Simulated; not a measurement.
A set of 12 reactions (redistribution), with CCSD(T)/CBS values in kJ/mol:

```csv
reaction,ΔE
`[NH2][AlH][CH2][GeH3]` + `[Cl][Al]([Cl])[Br]` → `[Cl][Al]([Cl])[GeH3]` + `[NH2][AlH][CH2]Br`,172.2
`C[O][Cd][Cl]` + `C[S][Sn][S]C` → `C[S][Cd][Cl]` + `C[O][Sn][S]C`,-57.3
`O[Si](O)(O)O` + `C[N](C)[Sn][N](C)C` → `CN(C)[Si](O)(O)O` + `C[N](C)[Sn][OH]`,16.8
`C[N](C)[Mg][OH]` + `C[CH](C)[Ge][F]` → `C[CH](C)[Mg][OH]` + `C[N](C)[Ge][F]`,-35.8
`[NH2][AlH][CH2][GeH3]` + `B[SiH2]N=C` → `C=[N][AlH][NH2]` + `B[SiH2][CH2][GeH3]`,-24.4
`[Cl][Ge][Br]` + `[Cl][Mg][Br]` → `[Br][Ge][Br]` + `[Cl][Mg][Cl]`,-0.1
`C[Te]B(O)O` + `[CH3][SbH2]` → `O[B](O)[SbH2]` + `C[Te]C`,59.4
`F[SiH2][SiH2]S` + `BC[SiH2]F` → `BC[SiH2]S` + `F[SiH2][SiH2]F`,15.0
`O[Si](F)(Cl)Cl` + `SC[CH2][SnH3]` → `O[Si](F)(Cl)CS` + `Cl[CH2][SnH3]`,118.4
`O[SiH2][CH2][GeH3]` + `C[SiH2][SiH](C)Cl` → `C[SiH2][CH2][GeH3]` + `C[SiH](Cl)[SiH2]O`,10.2
`N[SiH2][SiH2]CO` + `BCCl` → `OC[SiH2]CCl` + `B[SiH2]N`,22.0
`C[N](C)[AlH][NH2]` + `C[SiH2]C=O` → `[NH2][AlH][CH]=O` + `C[SiH2]N(C)C`,37.5
```

Isolated molecules relaxed with PBE0-D4/def2-TZVP; ΔE leaves out vibrations. CBS: MP2 limit from def2 TZ/QZ plus the TZ coupled-cluster correction, frozen cores. This one scheme is used for every species. DFT in def2-TZVPP. B3LYP here is the variant with VWN-RPA as its local correlation; programs differ in this. Elements past krypton have def2 core potentials. For Br, Cd, Ge, Mg, Sb, Sn, Te outer-core shells are correlated without core-valence functions, which leaves a few kJ/mol of doubt a bond. Scalar relativity is left out up to krypton. Each species was taken in one conformer, which may not be the lowest. Close contacts that the SMILES don't draw, and that count in the energies: Br···Al 2.84 Å in `[NH2][AlH][CH2]Br`.

Question: Give the mean, mean absolute and largest difference (level minus CCSD(T)/CBS, kJ/mol) for: r2SCAN-D4, PBE0-D4, ωB97X-V, ωB97M-V, B2PLYP, PBE, PBE0, B3LYP, HF/def2-TZVPP, MP2/def2-TZVPP, HF/def2-QZVPP, SCS-MP2/def2-QZVPP, HF/CBS(def2), CCSD/CBS(def2). (An estimate is asked.)

Answer: The calculation gave: 
```tsv
level	mean	mean absolute	largest
r2SCAN-D4	0.3	3.2	-6.8
PBE0-D4	-0.9	3.2	-12.6
ωB97X-V	-1.5	2.4	-9.0
ωB97M-V	-1.5	2.0	-7.1
B2PLYP	-1.0	2.2	-6.3
PBE	-3.0	6.5	-25.7
PBE0	-1.1	3.6	-14.5
B3LYP	-2.7	4.3	-15.3
HF/def2-TZVPP	1.4	4.4	10.9
MP2/def2-TZVPP	1.9	2.6	8.4
HF/def2-QZVPP	1.5	4.5	11.9
SCS-MP2/def2-QZVPP	0.7	1.4	6.1
HF/CBS(def2)	1.5	4.5	12.1
CCSD/CBS(def2)	0.2	1.2	4.1
```

The largest T1 diagnostic in the set is 0.017, for `C[N](C)[Sn][OH]` (customary mark 0.02).

CCSD(T)/CBS is a level of theory with its own doubt, and the functionals carry their triple-zeta basis error, so these figures describe this set and don't rank the functionals.

Wall-clock times of runs on species here (3 to 19 atoms): PBE0-D4/def2-TZVPP single point (47 runs), 0.85 to 13 s each on 2 to 4 threads, plus one NVIDIA H100 GPU for 6 of the runs; B97M-V/def2-TZVPP single point (38 runs), 3.2 to 40 s each on 2 to 4 threads, plus one NVIDIA H100 GPU for 4 of the runs; MP2/def2-QZVPP single point (43 runs), 3.1 to 98 s each on 2 to 4 threads, plus one NVIDIA H100 GPU for 7 of the runs; PBE0-D4/def2-TZVP vibrational analysis (36 runs), 5.5 s to 11 min each on 2 to 4 threads, plus one NVIDIA H100 GPU for 3 of the runs. They ran on various AMD EPYC, Arm Neoverse and Intel Xeon processors (where recorded). Some hosts and some GPUs were shared, so the times are rough. The program was a development build.
